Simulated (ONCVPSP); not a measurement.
# Scattering properties, ONCV potential for lithium (Li)

ONCVPSP 4.0.1 input, shortened (lines: element, Z, core and valence counts, functional; n l f; lmax; l rc ep ncon nbas qcut; lloc lpopt rc5 dvloc0; l nproj debl; icmod fcfact rcfact), PBE, non-relativistic:

```
  Li 3.00    1    1        4      upf
    1    0    2.00
    2    0    0.75
    2
    0    3.25    0.00    4    8    2.50
    1    3.50    0.02    3    6    2.10
    2    2.95    0.30    4    8    3.00
    4    5    1.85    0.00
    0    2    3.40
    1    2    0.80
    2    1    0.30
    0    0.00    0.00
```

In the p channel the program set the typed energies aside and used 0.050, 0.850 Ha.

The phase is arctan(r·R′/R) of the radial function R(r), unwrapped; energies in Ha, scanned from -2 to 5 Ha. A pole is an energy at which the radial function vanishes at the test radius. The pseudo phase is shifted by a multiple of π to meet the all-electron one at the reference energy, and phase errors are pseudo minus all-electron; the curves can meet again beyond the range given. Levels narrower than the energy grid can be missing from the lists of poles.

| channel | radius (bohr) | reference energy (Ha) | poles, all-electron | poles, pseudo | unbroken range about the reference energy with phases within 0.05 rad | phase error 1 Ha above the reference energy (rad) |
| --- | --- | --- | --- | --- | --- | --- |
| s | 3.30 | -0.15 | -1.97, 0.28, 2.19 | 0.26, 1.99, 3.86 | -2.0 to 0.5 | -1.052 |
| p | 3.54 | 0.05 | 0.23, 1.54, 3.71 | 0.23, 1.61, 4.80 | below 1.9 | +0.003 |
| d | 3.00 | 0.30 | 1.31, 3.82 | 1.32, 4.18 | below 1.9 | +0.005 |

Note: no bound ghost flagged; GHOST(+) flagged for s at 106.9 eV.

Phases in the d channel:

```
E (Ha)  all-electron  pseudo
 -1.98         1.377   1.377
 -1.80         1.366   1.366
 -1.62         1.354   1.354
 -1.44         1.339   1.339
 -1.26         1.322   1.322
 -1.08         1.300   1.301
 -0.90         1.273   1.273
 -0.72         1.237   1.237
 -0.54         1.187   1.187
 -0.36         1.112   1.113
 -0.18         0.990   0.991
  0.00         0.760   0.761
  0.18         0.270   0.270
  0.36        -0.503  -0.503
  0.54        -1.020  -1.020
  0.72        -1.266  -1.265
  0.90        -1.399  -1.398
  1.08        -1.487  -1.484
  1.26        -1.554  -1.550
  1.44        -1.614  -1.607
  1.62        -1.679  -1.666
  1.80        -1.764  -1.738
  1.98        -1.913  -1.847
  2.16        -2.307  -2.069
  2.34        -3.516  -2.736
  2.52        -4.224  -3.870
  2.70        -4.436  -4.293
  2.88        -4.532  -4.450
  3.06        -4.589  -4.531
  3.24        -4.628  -4.582
  3.42        -4.659  -4.618
  3.60        -4.684  -4.646
  3.78        -4.707  -4.669
  3.96        -4.729  -4.689
  4.14        -4.752  -4.708
  4.32        -4.777  -4.726
  4.50        -4.807  -4.745
  4.68        -4.846  -4.765
  4.86        -4.906  -4.789
```

Time and hardware: the ONCVPSP run behind this took 4.1 s of wall time on one thread (processor not recorded). Command: `oncvpspnr.x < Li.dat > Li.out`.
